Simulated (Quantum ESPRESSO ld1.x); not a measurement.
Values are calculated unless marked as measured or tabulated.
Fractional charge and spin in the 6s shell of uranium: the spin-up occupation runs from 0 to 1 and the spin-down occupation from 0 to 1; the fullest corner is U3+, [Xe] 4f14 5d10 5f(up 1.5, down 1.5) 6p6 6s(up 1, down 1). Code: ld1.x of Quantum ESPRESSO 7.5. Model: scalar-relativistic Kohn-Sham, LDA (Slater exchange, VWN5 correlation), spin-polarised, spherical densities, point nucleus. Energy (eV) minus the two flat planes that join the four corners (they meet along the diagonal where the two added fractions sum to one electron); zero is where a piecewise linear energy would lie.

| down \ up | 0 | 0.5 | 1 |
|---|---|---|---|
| 0 | 0.000 | -1.722 | 0.000 |
| 0.5 | -1.722 | 0.183 | -1.642 |
| 1 | 0.000 | -1.642 | 0.000 |

Corners above the fullest one (they belong to U4+ and the next ion): (up 1, down 0) 77.272 eV, (up 0, down 1) 77.272 eV, (up 0, down 0) 168.74 eV. With half an added electron in each spin the energy lies 0.183 eV from the planes, and with half an added electron in spin up alone -1.722 eV. The planes are only a guide here: the flat-plane condition holds for ground states with one frontier orbital, while this shell lies below other occupied shells, so the corners above the fullest one are inner-hole states and not the ground states of those ions.

Time and hardware: 6 timed runs behind this took 0.97 to 1.1 s of wall time each (median 0.99 s), on one thread (processor not recorded).
